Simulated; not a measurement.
Reactions of `C[Si](O)(O)[SiH3]`.

Calculated with an electronic-structure code (gas phase, PBE0-D4/def2-TZVP geometries, no zero-point term in ΔE). CBS: MP2 limit from def2 TZ/QZ plus the TZ coupled-cluster correction, frozen cores. This one scheme is used for every species. Double bonds are as drawn, so ΔE can hold a change between cis and trans. Functionals use def2-TZVPP. Elements past krypton have def2 core potentials. For Br, Sn outer-core shells are correlated without core-valence functions, which leaves a few kJ/mol of doubt a bond. Scalar relativity is left out up to krypton. Each species was taken in one conformer, which may not be the lowest.

```
                                                                               reaction  ωB97M-V (eV)  r2SCAN-D4 (eV)
          `C[Si](O)(O)[SiH3]` + `BrC1=C[SiH2]1` → `O[Si](O)([SiH3])Br` + `CC1=C[SiH2]1`         -1.37           -1.34
                       `C[Si](O)(O)[SiH3]` + `N=C(O)F` → `N=C(F)O[SiH3]` + `C[SiH](O)O`         -0.85           -0.75
           `C[Si](O)(O)[SiH3]` + `C/C=N\[SiH3]` → `C[SiH](O)[SiH3]` + `C/C(O)=N\[SiH3]`          0.90            0.85
                   `C[Si](O)(O)[SiH3]` + `NC(O)(O)F` → `NC(O)(F)O[SiH3]` + `C[SiH](O)O`         -1.04           -0.94
  `C[Si](O)(O)[SiH3]` + `C[SiH2][SiH](F)Cl` → `C[Si](O)([SiH3])Cl` + `C[SiH2][SiH](O)F`         -0.12           -0.10
                           `C[Si](O)(O)[SiH3]` + `BCBF` → `O[SiH](O)[SiH3]` + `BCB(C)F`         -0.10           -0.11
                `C[Si](O)(O)[SiH3]` + `[NH2][SnH3]` → `[SiH3][NH][SnH3]` + `C[SiH](O)O`         -0.79           -0.68
                                 `C[Si](O)(O)[SiH3]` + `NO` → `CON` + `O[SiH](O)[SiH3]`          0.88            0.88
    `C[Si](O)(O)[SiH3]` + `ClC1(Br)C[SiH2]1` → `C[Si](O)(O)Br` + `[SiH3]C1(Cl)C[SiH2]1`         -2.14           -2.06
`C[Si](O)(O)[SiH3]` + `O=C([SiH3])O[SiH3]` → `O[Si](O)([SiH3])O[SiH3]` + `CC(=O)[SiH3]`         -0.88           -0.84
```

Task: Give the CCSD(T)/CBS values in the same order. (Estimate.)

Result: the program gave: -1.36, -0.85, 0.98, -1.02, -0.12, -0.09, -0.78, 0.89, -2.08, -0.95 eV.

Largest T1 diagnostic: 0.016, for `O=C([SiH3])O[SiH3]`.

Wall-clock times of runs on species here (5 to 14 atoms): PBE0-D4/def2-TZVPP single point (28 runs), 0.51 to 7.5 s each on 2 to 4 threads, plus one NVIDIA H100 GPU for 2 of the runs; B97M-V/def2-TZVPP single point (20 runs), 1.6 to 17 s each on 2 to 4 threads; PBE0-D4/def2-TZVP relaxation (28 runs), 3.8 s to 2.7 min each on 2 to 4 threads, plus one NVIDIA H100 GPU for 4 of the runs; PBE0-D4/def2-TZVP vibrational analysis (20 runs), 9 s to 4.6 min each on 2 to 4 threads, plus one NVIDIA H100 GPU for 2 of the runs. They ran on various AMD EPYC, Arm Neoverse and Intel Xeon processors (where recorded). Some hosts and some GPUs were shared, and the program was a development build.
